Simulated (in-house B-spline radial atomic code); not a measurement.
Successive ionisation energies of radium; each step leads to the configuration of the next row (after the last: [Ar] 3d3/2(4) 3d5/2(2)). Dirac energy differences include first-order Breit, QED and recoil terms. NIST's values go from ground level to ground level; the uncertainty of those that are theory runs from under 0.1 % in few-electron ions to several per cent in heavy many-electron ones. Computed with a radial B-spline atomic code at the basis-set limit: Dirac-Hartree-Fock, jj configuration that fills j = l - 1/2 first, finite nuclei.

A number in brackets counts the electrons of a j subshell.

```tsv
ion	configuration	ionisation energy (eV)	tabulated value (eV)	tabulated kind	computed minus tabulated (eV)	highest orbital	largest mean radius (bohr)
Ra44+	[Kr] 4d3/2(4) 4d5/2(4)	2340.1	2338	tabulated theory	2	4d5/2	0.34328
Ra45+	[Kr] 4d3/2(4) 4d5/2(3)	2407.3	2409	tabulated theory	-2	4d5/2	0.34176
Ra46+	[Kr] 4d3/2(4) 4d5/2(2)	2475.0	2477	tabulated theory	-2	4d5/2	0.34025
Ra47+	[Kr] 4d3/2(4) 4d5/2(1)	2543.4	2544	tabulated theory	-1	4d5/2	0.33875
Ra48+	[Kr] 4d3/2(4)	2661.9	2662	tabulated theory	0	4d3/2	0.33726
Ra49+	[Kr] 4d3/2(3)	2732.6	2731	tabulated theory	2	4d3/2	0.33566
Ra50+	[Kr] 4d3/2(2)	2803.9	2806	tabulated theory	-2	4d3/2	0.33407
Ra51+	[Kr] 4d3/2(1)	2875.9	2876	tabulated theory	0	4d3/2	0.33249
Ra52+	[Ar] 3d10 4s2 4p6	3155.7	3155	tabulated theory	1	4p3/2	0.33092
Ra53+	[Ar] 3d10 4s2 4p1/2(2) 4p3/2(3)	3225.8	3224	tabulated theory	2	4p3/2	0.32929
Ra54+	[Ar] 3d10 4s2 4p1/2(2) 4p3/2(2)	3296.3	3298	tabulated theory	-2	4p3/2	0.32784
Ra55+	[Ar] 3d10 4s2 4p1/2(2) 4p3/2(1)	3367.3	3368	tabulated theory	-1	4p3/2	0.3264
Ra56+	[Ar] 3d10 4s2 4p1/2(2)	3682.0	3682	tabulated theory	0	4p1/2	0.30741
Ra57+	[Ar] 3d10 4s2 4p1/2(1)	3762.0	3762	tabulated theory	0	4p1/2	0.30632
Ra58+	[Ar] 3d10 4s2	3959.3	3959	tabulated theory	0	4s1/2	0.30524
Ra59+	[Ar] 3d10 4s1	4038.7	4040	semi-empirical	-1	4s1/2	0.30394
Ra60+	[Ar] 3d10	6564.5	6565	tabulated theory	-1	3d5/2	0.16043
Ra61+	[Ar] 3d3/2(4) 3d5/2(5)	6725.0	6718	tabulated theory	7	3d5/2	0.15969
Ra62+	[Ar] 3d3/2(4) 3d5/2(4)	6887.0	6881	tabulated theory	6	3d5/2	0.15895
Ra63+	[Ar] 3d3/2(4) 3d5/2(3)	7050.6	7056	tabulated theory	-5	3d5/2	0.15822
```

(1) Where is the largest jump?

## Answers

(1) From Ra59+ to Ra60+, by a factor of 1.63 (4038.7 to 6564.5 eV); the highest orbital goes from 4s1/2 to 3d5/2.

Run times: 21 timed runs behind this needed 0.24 to 1 s of wall time each (median 0.44 s), on one thread (processor not recorded).
